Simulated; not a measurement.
`BB(C)C`, charge 0, multiplicity 1.

Q: Give a relaxed structure at PBE0-D4/def2-TZVP. (Estimate.)

A: Computed: 
Z-matrix (Å, degrees):
```
C
B 1 1.574
H 1 1.092 2 116.2
H 1 1.101 2 105.3 3 -117.4
H 1 1.094 2 112.9 3 127.4
C 2 1.574 1 117.9 3 -156.9
B 2 1.652 1 121.0 3 23.1
H 6 1.101 2 105.3 1 85.5
H 6 1.092 2 116.2 1 -157.1
H 6 1.094 2 112.8 1 -29.7
H 7 1.202 2 122.3 1 86.1
H 7 1.202 2 122.3 1 -93.9
```
Point group C2.
This is one stationary point; other conformers may exist.

Wall times of runs on this molecule (12 atoms): PBE0-D4/def2-TZVP relaxation, 22 s; PBE0-D4/def2-TZVP vibrational analysis, 2.4 min. They ran on 2 threads of Arm Neoverse V2. The hosts were shared, and the program was a development build.
